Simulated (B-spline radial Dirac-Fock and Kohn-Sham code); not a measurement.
**Two-hole binding energies of Cf¹³⁺**

System: Cf¹³⁺ in the configuration [Xe] 4f14 5d10 5f3 6s2 6p2.

Input file task.json (cfg lists n, l and occupation; rrms is the nuclear radius in fm):

```json
{"items": [{
  "Z": 98,
  "q": 13,
  "cfg": [[1, 0, 2], [2, 0, 2], [2, 1, 6], [3, 0, 2], [3, 1, 6], [3, 2, 10], [4, 0, 2], [4, 1, 6], [4, 2, 10], [4, 3, 14], [5, 0, 2], [5, 1, 6], [5, 2, 10], [5, 3, 3], [6, 0, 2], [6, 1, 2]],
  "A": 251,
  "rrms": 5.8435,
  "do": ["binding", "quiet", "double"]
}]}
```

Command: `python xray_run.py task.json out`

Model: Dirac-Fock energy differences between relaxed states, corrected for Breit and QED terms. Program: an atomic code on a B-spline grid. U is the two-hole binding energy less the two single-hole energies, the effective repulsion of the holes after relaxation. Each two-hole energy is an average over J within one jj subconfiguration.

```
          holes  E(a) (eV)  E(b) (eV)  E(ab) (eV)  U (eV)
           1s⁻²   135191.0   135191.0    272688.5  2306.6
   1s⁻¹ 3p1/2⁻¹   135191.0     6612.6    142033.8   230.2
   1s⁻¹ 3p3/2⁻¹   135191.0     5384.3    140749.4   174.1
   1s⁻¹ 3d3/2⁻¹   135191.0     4744.2    140104.7   169.5
   2s⁻¹ 3d5/2⁻¹    26276.6     4507.5     30939.0   155.0
2p1/2⁻¹ 3p3/2⁻¹    25364.3     5384.3     30902.4   153.8
2p3/2⁻¹ 3d3/2⁻¹    20162.6     4744.2     25072.6   165.8
3d3/2⁻¹ 3d5/2⁻¹     4744.2     4507.5      9375.8   124.1
        4d3/2⁻²     1250.8     1250.8      2553.8    52.2
4f5/2⁻¹ 4f7/2⁻¹      792.8      776.9      1624.4    54.7
        4f7/2⁻²      776.9      776.9      1607.2    53.5
        5p1/2⁻²      588.3      588.3      1210.4    33.8
5d3/2⁻¹ 5d5/2⁻¹      378.7      365.2       771.9    28.0
        5d5/2⁻²      365.2      365.2           ?       ?
```

Q: Give the missing two-hole energy and U.

A: E(ab) = 757.8 eV and U = 27.5 eV.

Values without a named source are computed, but for edge energies of neutral atoms, which are taken from tables.
